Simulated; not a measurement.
The gradient vanishes at this geometry of B4Si2 (point group C2v).

```xyz
6

B     -0.0635     0.0000     1.2000
Si     1.6677     0.0000     0.1516
B     -0.1262     1.2204     0.1263
B     -1.2000     0.0000     0.0635
B     -0.1262    -1.2204     0.1263
Si    -0.1518     0.0000    -1.6677
```
Charge 0, spin multiplicity 1.

Minimum or saddle, according to B3LYP (VWN5)-D3(BJ)/def2-TZVP, restricted as run?

First-order saddle, 66i cm⁻¹. Modes (cm⁻¹): 66i, 214, 271, 427, 484, 489, 498, 822, 842, 847, 1032, 1109. The lowest imaginary mode moves mainly B1, B4, B3 and B5; the two Si atoms move less, and by equal amounts. Stepping along it and relaxing lowers the energy by 20.8 kcal/mol: the atoms rearrange to a network that is planar, 9 bonds (2 B with 3 neighbours, 2 B with 4 neighbours, 2 Si with 2 neighbours), and the point group is then C2h (minimum). The finite-difference Hessian keeps the D3 coordination weights fixed. The multiplicity was held at 1; other spin states were not compared, and one may lie lower.
